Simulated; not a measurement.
Compare A (`C[SiH](O)CF`) with its isomer B (`OCC(F)[SiH3]`).

Isolated molecules relaxed with PBE0-D4/def2-TZVP; ΔE leaves out vibrations. CBS: MP2 limit from def2 TZ/QZ plus the TZ coupled-cluster correction, frozen cores. DFT in def2-TZVPP. B3LYP here is the variant with VWN-RPA as its local correlation; programs differ in this. One conformer a species, not always the lowest.

(1) Which isomer does CCSD(T)/CBS put lower? Give the gap. (Best estimate.)

(2) Give E(B) − E(A) in kcal/mol with PBE0-D4, ωB97M-V, CCSD/def2-TZVPP, B3LYP-D4, B3LYP, r2SCAN-D4, CCSD(T)/def2-TZVPP. (Estimate.)

Largest T1 diagnostic: 0.012.

Answers

(1) The calculation gave: A, by 50.8 kcal/mol.

(2) The calculation gave: PBE0-D4 48.7, ωB97M-V 50.1, CCSD/def2-TZVPP 49.9, B3LYP-D4 49.6, B3LYP 49.8, r2SCAN-D4 50.4, CCSD(T)/def2-TZVPP 49.5. None reverses the order clearly.

From PBE to PBE0 (25 % exact exchange), in def2-TZVPP and without D4, E(B) − E(A) moves by +1.3 kcal/mol.

Wall-clock times of runs on species here (12 atoms): PBE0-D4/def2-TZVPP single point (2 runs), 3.4 to 5 s each; CCSD(T)/def2-TZVPP single point (2 runs), 2.1 to 5.6 min each. They ran on 4 threads of Arm Neoverse N1 or Intel Xeon Platinum 8259CL. The hosts were shared, so the times are rough. The program was a development build.
